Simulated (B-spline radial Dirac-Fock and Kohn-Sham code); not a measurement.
**Kohn-Sham estimates against Dirac-Fock for the levels of Bk⁶⁹⁺**

System: Bk⁶⁹⁺, configuration 1s2 2s2 2p6 3s2 3p6 3d10.

The density-functional columns are spherical, spin-unpolarised Dirac-Kohn-Sham results without Breit or QED terms: −ε is minus the orbital energy of the initial state and ΔSCF the difference of two total energies. The reference in the last column comes from Dirac-Fock (average of configuration) total-energy differences with a finite nucleus, the Breit interaction including its frequency dependence, and self-energy and vacuum-polarisation corrections. All numbers are from a radial finite-basis atomic code, in eV; a selection of levels is shown. For the 1s level of heavy atoms much of the gap between ΔSCF and the reference is the Breit and QED part, -884.1 eV here; for other levels the error of the functional can be larger.

```csv
level,LDA −ε,LDA ΔSCF,Dirac-Fock
K,136325.3,137217.2,136325.5
L1,29686.8,29896.2,29904.2
L2,28905.6,29169.4,29038.4
L3,23881.6,24089.2,24069.1
M1,10770.8,10857.3,10905.3
M2,10421.5,10514.0,10527.3
M3,9188.9,9270.3,9297.2
M4,8656.6,8751.1,8739.4
M5,8408.5,8499.5,8495.9
```

For the outermost level NIST gives 8500 ± 50 eV (theoretical); the differences from it are LDA −ε -91.45, LDA ΔSCF -0.46, Dirac-Fock -4.14 eV.

Values without a named source are computed, but for edge energies of neutral atoms, which are taken from tables.
